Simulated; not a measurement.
All-electron atom: the barium ion Ba+ in [Xe] 6s1. Method: scalar-relativistic Kohn-Sham, BLYP, spin-polarised, spherical densities, finite nucleus; open shells are filled with parallel spins first (spin-orbit coupling, left out, can overturn this in heavy ions); Fermi nuclear charge, rms radius 4.8378 fm; computed with a radial shooting solver on a logarithmic mesh with Libxc functionals.

Local quantities along the radius. ELF = 1/(1 + alpha^2) is the electron localisation function; alpha = (tau - tau_W)/tau_unif compares the Pauli kinetic energy density with that of the uniform gas (summed over spins); r v_xc is r times the local exchange-correlation potential of spin up (hartree bohr); 4 pi r^2 rho is in e/bohr; -r V(r) is the screened charge that the Kohn-Sham potential of spin up presents (atomic units). tau is taken from the large components.

r (bohr)    ELF     alpha   r v_xc  4 pi r^2 rho  -r V(r)
0.002251  0.999   0.02630  -0.1588         9.231    55.37
0.002621  0.999   0.02763  -0.1740         11.69    55.26
0.003051  0.999   0.02940  -0.1912         14.69    55.13
0.003552  0.999   0.03172  -0.2106         18.33    54.98
0.004135  0.999   0.03475  -0.2321         22.66    54.80
0.004814  0.999   0.03875  -0.2557         27.71    54.60
0.005604  0.998   0.04407  -0.2813         33.46    54.36
0.006524  0.997   0.05125  -0.3089         39.84    54.09
0.007595  0.996   0.06114  -0.3379         46.65    53.78
0.008842  0.994   0.07505  -0.3679         53.59    53.42
0.01038   0.991   0.09642  -0.3999         60.56    52.99
0.01208   0.984    0.1269  -0.4295         66.31    52.51
0.01406   0.971    0.1735  -0.4575         70.62    51.98
0.01637   0.943    0.2467  -0.4826         72.99    51.37
0.01906   0.883    0.3631  -0.5038         73.17    50.69
0.02219   0.770    0.5462  -0.5206         71.34    49.92
0.02583   0.601    0.8148  -0.5337         68.28    49.05
0.03007   0.433     1.144  -0.5450         65.33    48.09
0.035     0.336     1.407  -0.5593         64.19    47.02
0.04075   0.330     1.426  -0.5874         66.35    45.84
0.04744   0.411     1.196  -0.6428         72.36    44.55
0.05567   0.560    0.8872  -0.7236         81.68    43.08
0.06481   0.685    0.6779  -0.7988         90.47    41.54
0.07545   0.746    0.5839  -0.8571         95.51    39.87
0.08784   0.731    0.6070  -0.8915         94.14    38.07
0.1023    0.626    0.7733  -0.9012         86.57    36.15
0.119     0.451     1.102  -0.8945         76.61    34.12
0.1386    0.335     1.410  -0.8940         69.98    31.98
0.1613    0.366     1.315  -0.9452         70.54    29.80
0.1878    0.529    0.9442   -1.059         76.75    27.59
0.2187    0.692    0.6666   -1.161         81.76    25.36
0.2566    0.761    0.5611   -1.203         77.59    23.00
0.2987    0.706    0.6457   -1.167         63.04    20.80
0.3477    0.468     1.067   -1.075         44.60    18.66
0.4048    0.219     1.888  -0.9764         31.51    16.57
0.4713    0.246     1.750  -0.9722         28.22    14.57
0.5487    0.542    0.9197   -1.151         31.20    12.76
0.6387    0.744    0.5859   -1.260         33.04    10.98
0.7436    0.755    0.5703   -1.260         29.44    9.305
0.8657    0.629    0.7681   -1.186         21.90    7.816
1.008     0.401     1.223   -1.081         14.54    6.535
1.173     0.273     1.633   -1.003         9.965    5.459
1.377     0.379     1.279  -0.9989         7.873    4.547
1.603     0.636    0.7564   -1.028         6.790    3.848
1.866     0.771    0.5445   -1.007         5.439    3.250
2.172     0.740    0.5927  -0.9350         3.766    2.756
2.529     0.539    0.9239  -0.8417         2.249    2.376
2.944     0.278     1.612  -0.7570         1.227    2.101
3.427     0.208     1.950  -0.6983        0.6907    1.913
3.99      0.402     1.221  -0.6769        0.4401    1.802
4.645     0.785    0.5235  -0.6225        0.2931    1.687
5.407     0.957    0.2116  -0.5363        0.1751    1.565
6.345     0.993   0.08649  -0.4412       0.08144    1.451
7.387     0.998   0.03965  -0.3597       0.03020    1.362
8.6       1.000   0.01920  -0.2896      0.008343    1.290
10.01     1.000  0.009653  -0.2284      0.001653    1.228
11.65     1.000  0.004956  -0.1761     0.0002248    1.176

On this mesh the ELF has minima near r = 0.041, 0.14, 0.40, 1.2, 3.4 bohr, which separate the shells, and maxima near 0.0010 (1.00), 0.075 (0.75), 0.26 (0.76), 0.74 (0.75), 1.9 (0.77).

The calculation behind this took 0.35 s on one thread (processor not recorded).
